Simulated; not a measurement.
Values are calculated unless marked as measured or tabulated.
Xe+, configuration [Kr] 4d10 5s1 5p6 (not the ground configuration). Level of theory: Dirac Kohn-Sham, PBE, spin-unpolarised, spherical densities, finite nucleus; Fermi nuclear charge, rms radius 4.7859 fm (a radial shooting solver on a logarithmic mesh with Libxc functionals).

Unscreened Slater integrals over Kohn-Sham orbitals (cm^-1). Large and small components are both included.

integral          value
F0(5p3/2,5p3/2)   90091
F2(5p3/2,5p3/2)   48387
F0(5p3/2,5p1/2)   91960
G2(5p3/2,5p1/2)   49159
F0(5p3/2,5s1/2)   97907
G1(5p3/2,5s1/2)   63935
F0(5p3/2,4d5/2)  113350
F2(5p3/2,4d5/2)   30678
G1(5p3/2,4d5/2)  9068.1
G3(5p3/2,4d5/2)  8544.5
F0(5p1/2,5p1/2)   93987
F0(5p1/2,5s1/2)  100470
G1(5p1/2,5s1/2)   67721
F0(5p1/2,4d5/2)  117720
G3(5p1/2,4d5/2)  9743.0
F0(5s1/2,5s1/2)  108830
F0(5s1/2,4d5/2)  133260
G2(5s1/2,4d5/2)   15907
F0(4d5/2,4d5/2)  225210
F2(4d5/2,4d5/2)  114230
F4(4d5/2,4d5/2)   75970

The calculation behind this needed 0.12 s of wall time on one thread (processor not recorded).
